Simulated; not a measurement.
The gradient vanishes at this geometry of [SF3]+.

```xyz
4

S     -0.0001     0.0000     0.0000
F      1.6245     0.0000     0.0000
F     -0.8122     1.4071     0.0000
F     -0.8122    -1.4071     0.0000
```
Charge +1, spin multiplicity 1.

**Question.** Is this stationary point a minimum or a saddle point for PBE/def2-TZVP, restricted as run? Give the evidence from the Hessian.

**Answer.** Saddle of order 3, 666i, 191i, 191i cm⁻¹. Vibrational wavenumbers (cm⁻¹): 666i, 191i, 191i, 633, 688, 688. The lowest imaginary mode moves mainly S1, F3, F4, F2. Stepping along it and relaxing lowers the energy by 78.5 kcal/mol: the bonds are kept, in a shape that is pyramidal, angles summing to 300° (that point against this one: F–S 1.53 against 1.62 Å; sorted bond angles differing by up to 20°), and the point group is then C3v (minimum).
